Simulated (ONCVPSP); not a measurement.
## PBE ONCV dataset for neptunium (Np), scalar-relativistic all-electron reference.

Input for ONCVPSP 4.0.1:

```
# ATOM AND REFERENCE CONFIGURATION
# atsym  z   nc   nv     iexc    psfile
  Np 93.00   15    3        4      upf
#
#   n    l    f
    1    0    2.00
    2    0    2.00
    2    1    6.00
    3    0    2.00
    3    1    6.00
    3    2   10.00
    4    0    2.00
    4    1    6.00
    4    2   10.00
    4    3   14.00
    5    0    2.00
    5    1    6.00
    5    2   10.00
    6    0    2.00
    6    1    6.00
    5    3    4.00
    6    2    1.00
    7    0    2.00
#
# PSEUDOPOTENTIAL AND OPTIMIZATION
# lmax
    3
#
#   l,   rc,      ep,       ncon, nbas, qcut
    0    2.90    0.00    4    8    2.00
    1    3.00    0.22    5   10    2.70
    2    3.10    0.00    3    7    3.00
    3    1.65    0.00    4    9    8.90
#
# LOCAL POTENTIAL
# lloc, lpopt,  rc(5),   dvloc0
    4    5    1.35    0.00
#
# VANDERBILT-KLEINMAN-BYLANDER PROJECTORs
# l, nproj, debl
    0    2    4.00
    1    2    0.70
    2    2    1.90
    3    3    1.40
#
# MODEL CORE CHARGE
# icmod, fcfact, rcfact
    1    0.55    0.00
#
# LOG DERIVATIVE ANALYSIS
# epsh1, epsh2, depsh
   -2.00    5.00    0.02
#
# OUTPUT GRID
# rlmax, drl
    6.00    0.01
#
# TEST CONFIGURATIONS
# ncnf
    4
# nvcnf
#   n    l    f
    3
    5    3    4.00
    6    2    1.00
    7    0    1.00
#
    3
    5    3    4.00
    6    2    1.00
    7    0    0.00
#
    3
    5    3    4.00
    6    2    0.00
    7    0    0.00
#
    3
    5    3    3.00
    6    2    2.00
    7    0    2.00
#
```

Command:

```bash
oncvpsp.x < Np.dat > Np.out
```

Output (shortened: citation, most of the input echo, consistency checks and plot data are left out):

```
ONCVPSP  (Optimized Norm-Conservinng Vanderbilt PSeudopotential)
scalar-relativistic version 4.0.1

#   n    l    f        energy (Ha)
    1    0    2.00    -4.3816309E+03
    2    0    2.00    -8.2267237E+02
    2    1    6.00    -6.8029613E+02
    3    0    2.00    -2.0848535E+02
    3    1    6.00    -1.6909426E+02
    3    2   10.00    -1.3563602E+02
    4    0    2.00    -5.3512785E+01
    4    1    6.00    -4.0659706E+01
    4    2   10.00    -2.7965840E+01
    4    3   14.00    -1.4582761E+01
    5    0    2.00    -1.1980309E+01
    5    1    6.00    -7.9879613E+00
    5    2   10.00    -3.8460872E+00
    6    0    2.00    -1.8358527E+00
    6    1    6.00    -8.8170864E-01
    5    3    4.00    -1.5698419E-01
    6    2    1.00    -8.3169399E-02
    7    0    2.00    -1.5818048E-01

Reference configufation results
  iterations    30
  all-electron total energy (Ha)   -2.87673246D+04

Begin loop to  construct optimized pseudo wave functions
and semi-local pseudopoentials for all angular momenta

   Wellstate for l =  0  n = 10
     eigenvalue =   3.8418
     asymptotic potential =   4.3418
     half-point radius =  4.6413

Calculating optimized projector #   1

 for l=   0

    Fraction of norm inside rc  0.206734
    Optimizing pswf for qcut=   2.00 a_B^-1,  ecut=   2.00 Ha
    Residual kinetic energy error=  6.03D-04 Ha
 ERROR pspot:  first pseudo wave function has node,          program will stop
 ERROR pspot: try changing psp parameters for this l
```

The run stopped because the optimised pseudo-wave of the first projector has a node, so the radial equation cannot be inverted for a potential.

The run took about 0.54 s on one core of a shared server CPU.
